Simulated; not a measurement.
One start relaxed at several levels (unnamed code in def2-TZVP; PBE unrestricted, r2SCAN unrestricted, B3LYP (VWN5) unrestricted, PBE0 unrestricted): Ga(Me)2(NH2), multiplicity 1.

```xyz
12

Ga     0.1216    -0.0202     0.0748
C     -1.4036    -1.3980    -0.0403
H     -1.0597    -2.3342    -0.4626
H     -2.2135    -1.0413    -0.7081
H     -1.8001    -1.6004     0.9186
C      0.2446     1.7616    -0.8435
H      0.8843     1.6979    -1.7281
H      0.6029     2.5329    -0.1958
H     -0.7380     2.0551    -1.2629
N      1.4487    -0.4335     1.2457
H      2.2348     0.1420     1.3889
H      1.6779    -1.3619     1.6134
```
Charge 0, spin multiplicity 1.

Saddle points are followed down their imaginary modes. Bonds are judged by distance (1.2 times the sum of covalent radii, 1.32 for bridging hydrogen, 1.5 where pieces are held stiffly; atoms across a flat four-ring of two O, N, S or halogen bridges, and doubly bridged s-block atoms, are not joined).

| level | first stationary point | lowering from it (kcal/mol) | final structure | point group | C–Ga bonds (Å) | Ga–N bonds (Å) | C–H bonds (Å) | lowest mode (cm⁻¹) | rough cost (core-s, shared machine) |
|---|---|---|---|---|---|---|---|---|---|
| PBE | minimum | 0.0 | same bonds, trigonal planar | C1 | 1.981 | 1.840 | 1.098 to 1.100 | 25 | 200 |
| r2SCAN | minimum | 0.0 | same bonds, trigonal planar | C1 | 1.964 to 1.965 | 1.825 | 1.091 to 1.094 | 40 | 500 |
| B3LYP (VWN5) | minimum | 0.0 | same bonds, trigonal planar | C2v | 1.983 | 1.837 | 1.091 to 1.092 | 43 | 500 |
| PBE0 | probably a shallow saddle point (48i cm⁻¹; another run reaches a lower structure with the same bonds) | 0.1 | same bonds, trigonal planar | C2v | 1.968 | 1.825 | 1.091 to 1.093 | 42 | 1000 |

The methyl groups turn almost freely, so the point group (C1 or C2v) and the lowest mode depend on where each relaxation stopped (forces below 0.004 eV/Å) and need not mark a difference between the levels. No other multiplicity that converged ends lower. At the end point <S²> = 0.00.
